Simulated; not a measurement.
Reactions of `BC([SiH3])BCl`.

Gas-phase electronic energies from the program, PBE0-D4/def2-TZVP geometries. CBS: MP2 limit from def2 TZ/QZ plus the TZ coupled-cluster correction, frozen cores. This one scheme is used for every species, atoms too. Double bonds are as drawn, so ΔE can hold a change between cis and trans. Functionals use def2-TZVPP. No spin–orbit coupling; open shells (•) take unrestricted orbitals. Spin–orbit coupling would lower the free atoms: a little for B, C, Cl, Si. Elements past krypton have def2 core potentials. Bonds to Br, Ge, I, Sc, Se are less sure, by a few kJ/mol each and by 10 to 20 or more in all where they break to atoms, as the def2 sets lack core-valence functions. Scalar relativity is left out up to krypton. Each species was taken in one conformer, which may not be the lowest.

```csv
reaction,ωB97M-V (kJ/mol),ωB97X-V (kJ/mol),PBE0-D4 (kJ/mol),B2PLYP (kJ/mol)
`BC([SiH3])BCl` + `FB([SiH3])Br` → `BC([SiH3])B[SiH3]` + `FB(Cl)Br`,19,22,18,27
`BC([SiH3])BCl` + `C/C([SiH3])=C\F` → `B/C(C)=C/F` + `[SiH3]C([SiH3])BCl`,-14,-15,-14,-17
`BC([SiH3])BCl` → 2 B• + C• + Cl• + 7 H• + Si•,4203,4197,4196,4135
`BC([SiH3])BCl` + ethanol → `CCOBCl` + `BC[SiH3]`,-112,-114,-105,-121
`BC([SiH3])BCl` + `OC(F)S[SiH3]` → `OC(F)BCl` + `BC([SiH3])S[SiH3]`,74,71,76,70
`BC([SiH3])BCl` + GeH₄ → `B[CH]([SiH3])[GeH3]` + `BCl`,42,40,46,38
`BC([SiH3])BCl` + `C[O][AlH][NH2]` → `B[O][AlH][NH2]` + `CC([SiH3])BCl`,-157,-156,-151,-161
`BC([SiH3])BCl` + `ClB[SeH]` → `ClBB[SeH]` + `BC([SiH3])Cl`,209,201,207,204
`BC([SiH3])BCl` + `CI` → `[SiH3]CI` + `BCBCl`,32,29,36,28
`BC([SiH3])BCl` + `[NH2][Sc]([OH])[O][SiH3]` → `[NH2][Sc]([O][SiH3])[O][SiH3]` + `BCBCl`,-80,-84,-72,-92
```

(1) Give the CCSD(T)/CBS values in the same order. (Best estimate.)

Largest T1 diagnostic: 0.015, for `[NH2][Sc]([OH])[O][SiH3]`.

Answers

(1) The calculation gave: 22, -14, 4162, -110, 72, 34, -159, 206, 30, -84 kJ/mol.

Wall times of runs on species here (4 to 15 atoms): PBE0-D4/def2-TZVPP single point (27 runs), 0.55 to 8 s each on 2 to 4 threads, plus one NVIDIA H100 GPU for 2 of the runs; PBE0-D4/def2-TZVP vibrational analysis (19 runs), 3.1 s to 4.4 min each on 2 to 4 threads, plus one NVIDIA H100 GPU for 2 of the runs. They ran on various AMD EPYC, Arm Neoverse and Intel Xeon processors (where recorded). Some hosts and some GPUs were shared with other jobs. The program was a development build.
